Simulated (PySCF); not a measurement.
Screening by computed properties: pick the candidate that meets the target.

All species are isolated and taken at one optimised geometry, non-relativistic unless stated; the electronic structure was computed with PySCF and density fitting.

Dipoles, sizes and rotational constants follow the conformer. The torsions of the flexible species, by atom-mapped SMILES:
- `[CH3:1][CH2:2][Si@H:3]1[CH:4]=[CH:5][CH:6]=[C:7]1[CH2:8][F:9]`: C1–C2–Si3–C4 75°, C6–C7–C8–F9 -178°
- `[CH2:1]=[CH:2][Si@H:3]1[NH:4][Si@H:5]([C:6]([F:7])([F:8])[F:9])[NH:10]1`: C1–C2–Si3–N4 137°, N4–Si5–C6–F7 81°
- `[CH3:1][CH:2]([CH3:3])[c:4]1[o:5][cH:6][c:7]([C:8]#[N:9])[p:10]1`: C1–C2–C4–O5 -123°
- `[CH3:1][CH2:2][CH2:3][N:4]([CH3:5])[N:6]([CH3:7])[CH2:8][CH3:9]`: C1–C2–C3–N4 75°, C2–C3–N4–C5 -165°, C3–N4–N6–C7 81°, N4–N6–C8–C9 56°
- `[CH3:1][O:2][CH:3]([CH2:4][C:5]([F:6])([F:7])[F:8])[O:9][CH3:10]`: C1–O2–C3–C4 124°, O2–C3–C4–C5 -76°, C3–C4–C5–F6 63°, O2–C3–O9–C10 62°
- `[N:1]#[C:2][C@@H:3]1[SiH2:4][CH2:5][Si@@H:6]1[CH2:7][SiH3:8]`: C5–Si6–C7–Si8 -35°
- `[CH3:1][CH2:2][NH:3][NH:4][CH2:5][C:6]([CH3:7])([CH3:8])[CH3:9]`: C1–C2–N3–N4 -171°, C2–N3–N4–C5 -55°, N3–N4–C5–C6 -166°, N4–C5–C6–C7 -64°
- `[CH2:1]=[C:2]=[C:3]([C:4]([F:5])([F:6])[F:7])[C:8]([F:9])([F:10])[F:11]`: C2–C3–C4–F5 -99°, C2–C3–C8–F9 20°
- `[CH2:1]=[CH:2][c:3]1[p:4][cH:5][cH:6][n:7][c:8]1[O:9][CH3:10]`: C1–C2–C3–P4 0°, N7–C8–O9–C10 0°

(1) Wanted: smallest rotational constant above 0.7 GHz (GFN2-xTB) and dipole moment above 2 D (PBE0/pcSseg-1), at GFN2-xTB geometries. Which candidate meets both?
A. `COC(CC(F)(F)F)OC`
B. `N#C[C@@H]1[SiH2]C[Si@@H]1C[SiH3]`
C. `C=C[Si@H]1N[Si@H](C(F)(F)F)N1`
D. `CC(C)c1occ(C#N)p1`
E. `CCCN(C)N(C)CC`
F. `CC[Si@H]1C=CC=C1CF`

(2) Wanted: HOMO–LUMO gap between 4.7 eV and 7.5 eV (PBE0/pcSseg-1) and HOMO energy below -7 eV (PBE0/pcSseg-1), at GFN2-xTB geometries. Which candidate meets both?
A. `COC(CC(F)(F)F)OC`
B. `C=C=C(C(F)(F)F)C(F)(F)F`
C. `CCNNCC(C)(C)C`
D. `C=C[Si@H]1N[Si@H](C(F)(F)F)N1`
E. `C=Cc1pccnc1OC`
F. `CC[Si@H]1C=CC=C1CF`

Results:

(1) B. Computed values:
```csv
species,smallest rotational constant,dipole moment
C=C[Si@H]1N[Si@H](C(F)(F)F)N1,0.448 GHz,3.79 D
CC(C)c1occ(C#N)p1,0.609 GHz,5.42 D
COC(CC(F)(F)F)OC,0.688 GHz,2.73 D
CC[Si@H]1C=CC=C1CF,0.745 GHz,1.38 D
N#C[C@@H]1[SiH2]C[Si@@H]1C[SiH3],0.820 GHz,4.49 D
CCCN(C)N(C)CC,1.007 GHz,1.23 D
```

(2) D. Computed values:
```csv
species,HOMO–LUMO gap,HOMO energy
C=Cc1pccnc1OC,4.33 eV,-6.58 eV
CC[Si@H]1C=CC=C1CF,5.00 eV,-6.48 eV
C=C[Si@H]1N[Si@H](C(F)(F)F)N1,6.27 eV,-7.33 eV
CCNNCC(C)(C)C,7.29 eV,-6.01 eV
C=C=C(C(F)(F)F)C(F)(F)F,7.78 eV,-9.18 eV
COC(CC(F)(F)F)OC,9.21 eV,-7.82 eV
```

Run times: 9 timed runs behind this (PBE0/pcSseg-1 NMR shielding; inputs of 13 to 27 atoms) took 27 s to 3.3 min of wall time each (median 59 s), on one thread of various Arm Neoverse and Intel Xeon processors (where recorded). Some hosts were shared with other jobs, which can slow a run.
